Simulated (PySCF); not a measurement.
Field gradients from PBE0/pcSseg-1 densities (PySCF, non-relativistic) at GFN2-xTB geometries, isolated species, one conformer each; χzz is the principal value of largest magnitude, with Q(14N) = 0.02044 b, Q(17O) = −0.0256 b, Q(35Cl) = −0.0817 b. Where η is near 1, a small change in the tensor can flip the sign of χzz. GFN2-xTB bond lengths can be off by several hundredths of an ångström, more for odd bonds, and the gradients follow them. These gradients aren't converged with respect to the basis.

(1) These 14N couplings (χzz in MHz, η) are listed in rising order: (-5.492, 0.00); (-5.156, 0.13); (-4.720, 0.28); (-4.346, 0.05); (-3.618, 0.33); (-2.765, 0.32). Assign them to: N7 (nitrogen bound to a carbonyl carbon) in `[CH2:1]=[N:2][C@@H:3]1[CH2:4][Si@H:5]([C:6]([NH2:7])=[O:8])[O:9]1`; N4 (imine nitrogen) in `[CH:1]#[C:2][CH2:3]/[N:4]=[C:5](/[CH3:6])[CH2:7][C:8]#[N:9]`; the nitrogen bridging silicon atoms of `C#C[Si@@H]1C[C@H](F)[SiH2]N1`; the nitrile nitrogen of `N#C[C@@]1(F)CC[SiH2][SiH2]1`; the pyrrole-type nitrogen of `P#Cn1cccc1`; the cyano nitrogen of `N#C[Si@@H]1CCC[Si@@H]1F`.

(2) These 17O couplings (χzz in MHz, η) are listed in rising order: (-12.43, 0.96); (9.231, 0.02); (9.881, 0.12). Assign them to: the amide oxygen of `CC(=O)N1[SiH2]CN[Si@H]1C`; the ether oxygen of `C#C[Si@@H](Cl)[C@@H](C)OC`; O8 (carbonyl oxygen) in `[CH2:1]=[N:2][C@@H:3]1[CH2:4][Si@H:5]([C:6]([NH2:7])=[O:8])[O:9]1`.

(3) Rank these 35Cl sites by the size of the quadrupole coupling, smallest first.
A. The chlorine of a CCl3 group of `F/C=C(/F)[C@H]([SiH3])C(Cl)(Cl)Cl`
B. The chlorine bonded to C of `C[C@H](F)C(F)(F)C(=O)Cl`
C. The silicon-bound chlorine of `C#C[Si@@H](Cl)[C@@H](C)OC`

Answers

(1) -5.492 MHz, η 0.00: the cyano nitrogen of `N#C[Si@@H]1CCC[Si@@H]1F`; -5.156 MHz, η 0.13: N4 (imine nitrogen) in `[CH:1]#[C:2][CH2:3]/[N:4]=[C:5](/[CH3:6])[CH2:7][C:8]#[N:9]`; -4.720 MHz, η 0.28: the nitrile nitrogen of `N#C[C@@]1(F)CC[SiH2][SiH2]1`; -4.346 MHz, η 0.05: N7 (nitrogen bound to a carbonyl carbon) in `[CH2:1]=[N:2][C@@H:3]1[CH2:4][Si@H:5]([C:6]([NH2:7])=[O:8])[O:9]1`; -3.618 MHz, η 0.33: the nitrogen bridging silicon atoms of `C#C[Si@@H]1C[C@H](F)[SiH2]N1`; -2.765 MHz, η 0.32: the pyrrole-type nitrogen of `P#Cn1cccc1`.

(2) -12.43 MHz, η 0.96: the ether oxygen of `C#C[Si@@H](Cl)[C@@H](C)OC`; 9.231 MHz, η 0.02: the amide oxygen of `CC(=O)N1[SiH2]CN[Si@H]1C`; 9.881 MHz, η 0.12: O8 (carbonyl oxygen) in `[CH2:1]=[N:2][C@@H:3]1[CH2:4][Si@H:5]([C:6]([NH2:7])=[O:8])[O:9]1`.

(3) C (40.90 MHz), B (65.59 MHz), A (82.88 MHz).

All sites together:

```tsv
nucleus	site	Vzz (au)	η	χzz (MHz)
14N	N7 (nitrogen bound to a carbonyl carbon) in [CH2:1]=[N:2][C@@H:3]1[CH2:4][Si@H:5]([C:6]([NH2:7])=[O:8])[O:9]1	-0.905	0.05	-4.346
14N	N4 (imine nitrogen) in [CH:1]#[C:2][CH2:3]/[N:4]=[C:5](/[CH3:6])[CH2:7][C:8]#[N:9]	-1.074	0.13	-5.156
14N	the nitrogen bridging silicon atoms of C#C[Si@@H]1C[C@H](F)[SiH2]N1	-0.753	0.33	-3.618
14N	the nitrile nitrogen of N#C[C@@]1(F)CC[SiH2][SiH2]1	-0.983	0.28	-4.720
14N	the pyrrole-type nitrogen of P#Cn1cccc1	-0.576	0.32	-2.765
14N	the cyano nitrogen of N#C[Si@@H]1CCC[Si@@H]1F	-1.143	0.00	-5.492
17O	the amide oxygen of CC(=O)N1[SiH2]CN[Si@H]1C	-1.535	0.02	9.231
17O	the ether oxygen of C#C[Si@@H](Cl)[C@@H](C)OC	2.067	0.96	-12.43
17O	O8 (carbonyl oxygen) in [CH2:1]=[N:2][C@@H:3]1[CH2:4][Si@H:5]([C:6]([NH2:7])=[O:8])[O:9]1	-1.643	0.12	9.881
35Cl	the chlorine of a CCl3 group of F/C=C(/F)[C@H]([SiH3])C(Cl)(Cl)Cl	4.317	0.01	-82.88
35Cl	the silicon-bound chlorine of C#C[Si@@H](Cl)[C@@H](C)OC	2.131	0.02	-40.90
35Cl	the chlorine bonded to C of C[C@H](F)C(F)(F)C(=O)Cl	3.417	0.37	-65.59
```

Cost: 10 timed runs behind this (PBE0/pcSseg-1 NMR shielding; inputs of 11 to 21 atoms) took 14 to 91 s of wall time each (median 37 s), on one thread of various Arm Neoverse and Intel Xeon processors (where recorded). Some hosts were shared with other jobs, which can slow a run.
